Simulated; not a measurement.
Reaction (cleavage of the Si–B bond): `BB[SiH2]O` + `N=C(N)S` → `N=C(S)N[SiH2]O` + `BB`

Program: an electronic-structure code. Geometries: PBE0-D4/def2-TZVP. ΔE: electronic, gas phase. CCSD(T)/CBS adds triple-zeta CCSD(T) − MP2 to the extrapolated MP2 energy (def2 sets, frozen cores). Functionals use def2-TZVPP. B3LYP here is the variant with VWN-RPA as its local correlation; programs differ in this. Each species was taken in one conformer, which may not be the lowest. Close contacts that the SMILES don't draw, and that count in the energies: H···B 1.34 Å in `BB[SiH2]O`.

`BB[SiH2]O`:

Cartesian coordinates in Å:
```
B 1.227 -0.630 -0.269
B 0.610 0.391 -1.117
Si -0.827 -0.059 0.440
O -0.721 1.236 1.451
H 1.663 -1.521 0.364
H 0.742 -0.894 -1.490
H 0.152 1.163 -1.880
H -0.921 -1.335 1.198
H -2.085 0.082 -0.330
H 0.160 1.566 1.632
```

`N=C(N)S`:

```xyz
8

N     0.109   -0.908   -1.302
C    -0.066   -0.171   -0.289
N     0.889   -0.046    0.687
S    -1.549    0.785   -0.011
H    -0.626   -0.796   -1.990
H     1.656   -0.692    0.573
H     0.561    0.057    1.632
H    -0.974    1.769    0.701
```

`N=C(S)N[SiH2]O`:

Cartesian coordinates in Å:
```
N -1.739 -0.350 0.379
C -1.054 0.068 -0.603
S -1.751 0.053 -2.232
N 0.239 0.552 -0.592
Si 1.366 0.368 0.719
O 1.985 -1.141 0.864
H -1.250 -0.236 1.265
H -2.959 -0.346 -1.808
H 0.585 0.878 -1.482
H 2.502 1.249 0.386
H 0.669 0.760 1.968
H 1.407 -1.856 1.135
```

`BB`:

Cartesian coordinates in Å:
```
B -0.455 0.571 -0.359
B 0.454 -0.571 0.360
H -1.635 0.670 -0.158
H 0.012 1.369 -1.125
H 0.997 -0.386 1.414
H 0.626 -1.653 -0.133
```

```csv
level,ΔE (kJ/mol),difference from CCSD(T)/CBS
PBE-D4,-14.3,34.7
r2SCAN-D4,-34.9,14.1
PBE0-D4,-31.1,17.9
B3LYP-D4,-67.2,-18.2
ωB97X-V,-61.9,-12.9
ωB97M-V,-50.2,-1.2
B2PLYP,-61.9,-12.9
PBE,-12.1,36.9
r2SCAN,-33.8,15.2
PBE0,-28.9,20.1
B3LYP,-64.0,-15.0
HF/def2-TZVPP,-144.2,-95.2
MP2/def2-TZVPP,-47.5,1.5
SCS-MP2/def2-TZVPP,-67.0,-18.0
CCSD/def2-TZVPP,-68.7,-19.7
CCSD(T)/def2-TZVPP,-54.4,-5.4
HF/def2-QZVPP,-144.5,-95.5
MP2/def2-QZVPP,-44.5,4.5
SCS-MP2/def2-QZVPP,-64.5,-15.5
HF/CBS(def2),-144.6,-95.6
MP2/CBS(def2),-42.1,6.9
CCSD/CBS(def2),-63.3,-14.3
CCSD(T)/CBS,-49.0,0
```

Largest T1 diagnostic among the species: 0.014.

The D4 term adds −3.2 kJ/mol with B3LYP and −2.3 kJ/mol with PBE0; it sums over pairs of atoms, weighted by their polarisabilities, and B3LYP, whose exchange is more repulsive, gets the larger term. From PBE to PBE0 (25 % exact exchange), in def2-TZVPP and without D4, ΔE moves by −16.8 kJ/mol.

CCSD(T)/CBS has its own doubt, a few kJ/mol and more with outer-core shells, so smaller differences from it don't rank the levels.

Wall-clock times of runs on species here (6 to 12 atoms): PBE0-D4/def2-TZVPP single point (4 runs), 0.75 to 2.8 s each on 2 to 4 threads, plus one NVIDIA H100 GPU for one of the runs; B3LYP-D4/def2-TZVPP single point (4 runs), 1 to 4.5 s each on 2 to 4 threads, plus one NVIDIA H100 GPU for one of the runs; B97M-V/def2-TZVPP single point (3 runs), 2 to 10 s each on 2 to 4 threads; wB97M-V/def2-TZVPP single point (4 runs), 2.4 to 12 s each on 2 to 4 threads, plus one NVIDIA H100 GPU for one of the runs; CCSD(T)/def2-TZVPP single point (4 runs), 2.3 to 65 s each on 2 to 4 threads, plus one NVIDIA H100 GPU for one of the runs; PBE0-D4/def2-TZVP vibrational analysis (3 runs), 17 s to 1.9 min each on 2 to 4 threads. They ran on various AMD EPYC, Arm Neoverse and Intel Xeon processors. The hosts and some GPUs were shared with other jobs. The program was a development build.
